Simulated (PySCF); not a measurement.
A PySCF script (with the pyscf-properties extension) for the NMR shieldings of SMILES c1(Br)n(C(C)C)cnn1, C5H8BrN3, on a GFN2-xTB geometry:

```python
import basis_set_exchange as bse
import numpy as np
from pyscf import gto, dft
from pyscf.prop import nmr

atoms = """
C    -1.426486   -0.501732   -0.959595
C    -0.552347    0.461131   -0.159446
C    -1.089625    0.667626    1.254781
N     0.806356   -0.037603   -0.103138
C     1.259305   -1.199882    0.442390
N     2.546562   -1.309321    0.303019
N     2.989607   -0.222194   -0.339261
C     1.956084    0.527645   -0.577334
Br    2.001178    2.167931   -1.451044
H    -1.496504   -1.464857   -0.459081
H    -2.426031   -0.087935   -1.057050
H    -1.017426   -0.655246   -1.955778
H    -0.512591    1.427533   -0.675777
H    -1.154726   -0.280437    1.783861
H    -2.082025    1.106441    1.204998
H    -0.443466    1.337662    1.817575
H     0.635136   -1.924731    0.920970
"""
names = dict.fromkeys(["C", "N", "Br", "H"], "pcSseg-1")
basis = {el: gto.basis.parse(bse.get_basis(n, elements=[el], fmt="nwchem")) for el, n in names.items()}
mol = gto.M(atom=atoms, basis=basis, charge=0, verbose=0)
mf = dft.RKS(mol, xc="PBE0")
mf.grids.level = 2
mf.grids.alignment = dft.numint.BLKSIZE   # the property module wants whole blocks of grid points
mf.conv_tol = 1e-9
mf.kernel()

calc = nmr.RKS(mf)   # GIAO
C = mf.mo_coeff
Co = C[:, mf.mo_occ > 0]
resp = mf.gen_response(singlet=True, hermi=2)
def vind(x):   # induced exchange potential for any number of trial vectors
    d = np.einsum("pi,xij,qj->xpq", C, 2 * x.reshape(-1, C.shape[1], Co.shape[1]), Co, optimize=True)
    return np.einsum("xpq,pi,qj->xij", resp(d - d.transpose(0, 2, 1)), C, Co, optimize=True).ravel()
mo1, _ = nmr.rhf.solve_mo1(calc, with_cphf=vind)
sigma = calc.kernel(mo1)
for i, s in enumerate(sigma):   # ppm
    w = np.linalg.eigvalsh((s + s.T) / 2)
    print("%2d %-2s iso %8.1f  s11 %8.1f  s22 %8.1f  s33 %8.1f" % (i, mol.atom_pure_symbol(i), w.mean(), *w))
```

**Question.** What are the results?

**Answer.** 
```
 0 C  iso    160.5  s11    144.4  s22    151.9  s33    185.2
 1 C  iso    138.1  s11    116.9  s22    135.6  s33    161.9
 2 C  iso    160.5  s11    144.4  s22    152.0  s33    185.2
 3 N  iso     48.3  s11    -49.3  s22     45.0  s33    149.4
 4 C  iso     42.4  s11    -49.1  s22     55.3  s33    120.9
 5 N  iso   -106.2  s11   -368.0  s22   -136.3  s33    185.7
 6 N  iso    -96.0  s11   -328.4  s22   -122.3  s33    162.6
 7 C  iso     40.6  s11    -41.6  s22     62.3  s33    101.0
 8 Br iso   2184.6  s11   1601.8  s22   2052.4  s33   2899.4
 9 H  iso     30.3  s11     26.3  s22     29.1  s33     35.5
10 H  iso     30.4  s11     26.3  s22     27.2  s33     37.6
11 H  iso     30.2  s11     25.5  s22     29.0  s33     36.1
12 H  iso     27.2  s11     21.4  s22     26.9  s33     33.4
13 H  iso     30.3  s11     26.3  s22     29.1  s33     35.5
14 H  iso     30.4  s11     26.3  s22     27.2  s33     37.6
15 H  iso     30.2  s11     25.5  s22     29.0  s33     36.1
16 H  iso     23.6  s11     20.3  s22     22.1  s33     28.4
```

These numbers come from an equivalent density-fitted implementation of the same equations, which agrees with the script to about 0.01 ppm for H and up to a few tenths of a ppm for heavy atoms, so last digits may differ.

Relativistic effects, spin–orbit coupling among them, are left out; they matter for Br and for the light atoms bonded to it.

Size and cost of the density-fitted run: 217 basis functions, 51 s wall time on 1 thread of an Arm Neoverse V1, shared host; peak memory 0.94 GiB.
